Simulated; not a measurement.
A set of 12 reactions (substitution), with CCSD(T)/CBS values in kJ/mol:

```csv
reaction,ΔE
`[SiH3]CCSS` + `[SH][GaH2]` → `[SiH3]C[S][GaH2]` + `CSS`,15.9
`C#CCOC(=O)C=C` + H₂S → `C#CCS` + `C=CC(=O)O`,-26.8
`C[Se][AlH2]` + `[SH][SnH2][Cl]` → `C[S][SnH2][Cl]` + `[AlH2][SeH]`,0.6
`C[CH2][AlH][CH3]` + `O[Si](O)(O)O` → `CCO[Si](O)(O)O` + `[CH3][AlH2]`,70.4
`O=CCOCF` + `N=C[SiH3]` → `O=C/N=C\[SiH3]` + `COCF`,-18.8
`NC1NCO1` + H₂S → `SC1NCO1` + NH₃,6.5
`CSBO[SiH3]` + `ClB[SeH]` → `C[Se]BCl` + `[SiH3]OBS`,-7.2
`[SiH3]CCSS` + H–F → `FCSS` + `C[SiH3]`,45.0
`CC(C)B(O)O` + `CN[SiH2]O` → `CN[SiH2]OC` + `CCB(O)O`,52.3
`O=CC(O)[SiH2]O` + `CBO` → `CBOC=O` + `OC[SiH2]O`,22.6
`C/C=N/C` + `C[Si](O)(O)Br` → `CO[Si](C)(O)Br` + `CC=N`,40.1
`[CH3][AlH][CH3]` + `[OH][AlH][Cl]` → `C[O][AlH][Cl]` + `[CH3][AlH2]`,104.6
```

Gas-phase electronic energies from the program, PBE0-D4/def2-TZVP geometries. CBS: MP2 limit from def2 TZ/QZ plus the TZ coupled-cluster correction, frozen cores. This one scheme is used for every species. Double bonds are as drawn, so ΔE can hold a change between cis and trans. DFT in def2-TZVPP. B3LYP here is the variant with VWN-RPA as its local correlation; programs differ in this. Elements past krypton have def2 core potentials. For Br, Ga, Se, Sn outer-core shells are correlated without core-valence functions, which leaves a few kJ/mol of doubt a bond. Scalar relativity is left out up to krypton. Each species was taken in one conformer, which may not be the lowest.

Q: Give the mean, mean absolute and largest difference (level minus CCSD(T)/CBS, kJ/mol) for: r2SCAN-D4, PBE0-D4, B3LYP-D4, ωB97X-V, ωB97M-V, B2PLYP, PBE, r2SCAN, B3LYP, SCS-MP2/def2-TZVPP, CCSD/def2-TZVPP, HF/def2-QZVPP, HF/CBS(def2), MP2/CBS(def2). (Best estimate.)

A: Computed: 
| level | mean | mean absolute | largest |
| --- | --- | --- | --- |
| r2SCAN-D4 | -2.5 | 3.6 | -19.6 |
| PBE0-D4 | -1.8 | 2.7 | -9.0 |
| B3LYP-D4 | -4.8 | 5.5 | -16.7 |
| ωB97X-V | -3.5 | 5.7 | -17.7 |
| ωB97M-V | -1.6 | 3.2 | -13.9 |
| B2PLYP | -3.4 | 4.7 | -20.8 |
| PBE | -3.7 | 5.3 | -26.2 |
| r2SCAN | -2.8 | 3.9 | -23.0 |
| B3LYP | -5.9 | 7.3 | -35.7 |
| SCS-MP2/def2-TZVPP | -1.2 | 2.6 | -5.8 |
| CCSD/def2-TZVPP | -0.7 | 4.1 | -8.2 |
| HF/def2-QZVPP | -8.6 | 12.3 | -38.2 |
| HF/CBS(def2) | -8.6 | 12.4 | -38.3 |
| MP2/CBS(def2) | 2.2 | 4.7 | 12.5 |

The largest T1 diagnostic in the set is 0.017, for `O=C/N=C\[SiH3]` (customary mark 0.02).

CCSD(T)/CBS is a level of theory with its own doubt, and the functionals carry their triple-zeta basis error, so these figures describe this set and don't rank the functionals.

Wall-clock times of runs on species here (2 to 15 atoms): PBE0-D4/def2-TZVPP single point (45 runs), 0.15 to 6 s each on 2 to 4 threads, plus one NVIDIA H100 GPU for 5 of the runs; wB97X-V/def2-TZVPP single point (45 runs), 0.4 to 14 s each on 2 to 4 threads, plus one NVIDIA H100 GPU for 5 of the runs; CCSD(T)/def2-QZVPP single point (7 runs), 0.75 s to 6.2 min each on 2 threads, plus one NVIDIA H100 GPU for 2 of the runs; PBE0-D4/def2-TZVP vibrational analysis (34 runs), 1.2 s to 5.9 min each on 2 to 4 threads, plus one NVIDIA H100 GPU for one of the runs. They ran on various AMD EPYC, Arm Neoverse and Intel Xeon processors (where recorded). Some hosts and some GPUs were shared with other jobs. The program was a development build.
